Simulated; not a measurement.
Task: All-electron atom: Th IV in [Rn] 6d1 (not the ground configuration). Method: Dirac Kohn-Sham, PW91, spin-unpolarised, spherical densities, point nucleus; open shells fill j = l - 1/2 first; computed with a radial shooting solver on a logarithmic mesh with Libxc functionals. Some entries of the table are withheld. Estimate them.

orbital,occ.,eigenvalue (eV),<1/r> (bohr^-1)
1s1/2,2,-109847.4,118.3
2s1/2,2,-20364.69,29.76
2p1/2,2,-19619.85,29.65
2p3/2,4,-16184.16,22.22
3s1/2,2,-5119.530,(1)
3p1/2,2,-4782.172,10.74
3p3/2,4,-3995.231,8.776
3d3/2,4,(2),8.679
3d5/2,6,(3),8.275
4s1/2,2,-1303.678,4.640
4p1/2,2,-1152.935,4.525
4p3/2,4,-950.0956,3.850
4d3/2,4,-709.2205,3.668
4d5/2,6,-671.7302,3.526
4f5/2,6,-355.7974,3.248
4f7/2,8,-346.2399,3.195
5s1/2,2,-304.4897,2.038
5p1/2,2,-247.1579,1.925
5p3/2,4,-200.6385,1.678
5d3/2,4,-116.9288,1.454
5d5/2,6,-110.0816,1.402
6s1/2,2,-67.8384,0.8689
6p1/2,2,-51.1536,(4)
6p3/2,4,-43.0141,(5)
5f5/2,0,-26.0376,0.8827
5f7/2,0,-25.3365,0.8639
6d3/2,1,-23.2673,0.4990
6d5/2,0,-22.4760,0.4828
7s1/2,0,-21.8688,0.3795

Result: 
(1) 3s1/2 <1/r> (bohr^-1): 10.84
(2) 3d3/2 eigenvalue (eV): -3458.349
(3) 3d5/2 eigenvalue (eV): -3296.974
(4) 6p1/2 <1/r> (bohr^-1): 0.7741
(5) 6p3/2 <1/r> (bohr^-1): 0.6792

The calculation behind this took 0.21 s on one thread of Arm Neoverse V2. The host was shared, so the time is rough.
